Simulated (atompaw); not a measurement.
**Building the PAW (atompaw) potential for Sm (PBE, scalar-relativistic).**

The input file (atompaw 4.2.0.5):

```
Sm 62
GGA-PBE scalarrelativistic loggrid 2001 logderivrange -5 5 251
6 6 5 4 0 0
6 0 1.5
6 1 0
5 2 1.5
4 3 5
0 0 0
c
c
c
c
v
v
c
c
c
v
v
c
c
v
c
2
2.95 2.20 2.25 1.95
n
n
y
0.3
n
custom rrkj gramschmidtortho sinc
3 0 ultrasoft
1.75
1.85
2.50
2.85
2.95
2.95
PWSCFOUT
UPFDX 0.0125d0 UPFXMIN -7.d0 UPFZMESH 62.d0
END
```

Command:

```bash
atompaw < Sm.input > Sm.log
```

Resulting log (summary file):

```
Completed calculations for Sm (AE)

 Exchange-correlation type: GGA, Perdew-Burke-Ernzerhof

 Radial integration grid is logarithmic
 r0 =   1.0892634E-04 h =   6.7534333E-03   n =      2001 rmax =   8.0000000E+01

 Scalar relativistic calculation

 AEatom converged in  45 iterations
   nz     =  62.00
   delta  =       9.329945887141E-17

 All Electron Orbital energies:
  n  l      occupancy      energy
  1  0      2.0000000E+00 -3.4313295E+03
  2  0      2.0000000E+00 -5.6107526E+02
  3  0      2.0000000E+00 -1.2332938E+02
  4  0      2.0000000E+00 -2.4869938E+01
  5  0      2.0000000E+00 -3.3735956E+00
  6  0      1.5000000E+00 -2.7402037E-01
  2  1      6.0000000E+00 -5.0050785E+02
  3  1      6.0000000E+00 -1.0439924E+02
  4  1      6.0000000E+00 -1.8638827E+01
  5  1      6.0000000E+00 -1.8551126E+00
  6  1      0.0000000E+00 -8.8515117E-02
  3  2      1.0000000E+01 -7.8780566E+01
  4  2      1.0000000E+01 -9.8956676E+00
  5  2      1.5000000E+00 -1.6698626E-01
  4  3      5.0000000E+00 -5.2570944E-01

 Total energy
   Total                    :   -20854.15847609443153

 ---
 Completed calculations for Sm (SC)

 Exchange-correlation type: GGA, Perdew-Burke-Ernzerhof

 Radial integration grid is logarithmic
 r0 =   1.0892634E-04 h =   6.7534333E-03   n =      2001 rmax =   8.0000000E+01

 Scalar relativistic calculation

 SCatom converged in   1 iterations
   nz     =  62.00
   delta  =       2.343212405610E-17

 Valence Electron Orbital energies:
  n  l      occupancy      energy
   5  0      2.0000000E+00 -3.3735956E+00
   6  0      1.5000000E+00 -2.7402037E-01
   5  1      6.0000000E+00 -1.8551126E+00
   6  1      0.0000000E+00 -8.8515119E-02
   5  2      1.5000000E+00 -1.6698626E-01

 Total energy
   Total                    :   -20854.15847609474076
   Valence                  :     -527.33725976716619

 PAW parameters:
       lmax =            2
         rc =    2.9633363465455096
        irc =         1513
   rc_shape =    2.2015287215344426
    rc_vloc =    2.2618137698625072
    rc_core =    1.9627324442931442
   Vloc: Non norm-conserving form with l= 3;e=   0.0000E+00
   Projector type: RRKJ pseudization + Gram-Schmidt ortho.
   Sinc^2 compensation charge shape zeroed at   2.2015E+00

 Number of basis functions     6
 No.   n  nodes  l      Energy         Cp coeff         Occ
  1    5    4    0   -0.3373596E+01  0.1000000E+01  0.2000000E+01
  2    6    5    0   -0.2740204E+00  0.1031925E+00  0.1500000E+01
  3    5    3    1   -0.1855113E+01  0.1000000E+01  0.6000000E+01
  4    6    4    1   -0.8851512E-01  0.9827948E-01  0.0000000E+00
  5    5    2    2   -0.1669863E+00  0.1000000E+01  0.1500000E+01
  6  999    3    2    0.3000000E+00  0.2677795E-02  0.0000000E+00

 Eigenvalues of overlap operator (in the basis of projectors):
    1        4.73160946E-02
    2        8.20513285E-02
    3        2.54751989E-01
    4        3.15697457E+00
    5        1.07260558E+01
    6        1.21312503E+01

 Orbital leakage outside PAW augmentation regions
   orb  is_core?  %out_of_sphere
   1 0    T           0.00
   2 0    T           0.00
   3 0    T           0.00
   4 0    T           0.00
   5 0    F           0.48
   6 0    F          80.31
   2 1    T           0.00
   3 1    T           0.00
   4 1    T           0.00
   5 1    F           2.58
   6 1    F          94.87
   3 2    T           0.00
   4 2    T           0.00
   5 2    F          41.09
   4 3    T           0.71

 Summary of PAW energies
   Total valence energy     :   -527.33725890435164
   Smooth energy            :    270.96593126991411
   One center               :   -798.30319017426575
   Smooth kinetic           :     20.45371207083152
   Vloc energy              :    250.74707077232659
   Smooth exch-corr         :    -13.23743854963173
   One-center xc            :   -456.64232926824099
```

The run took about 18 s on one core of a shared server CPU.
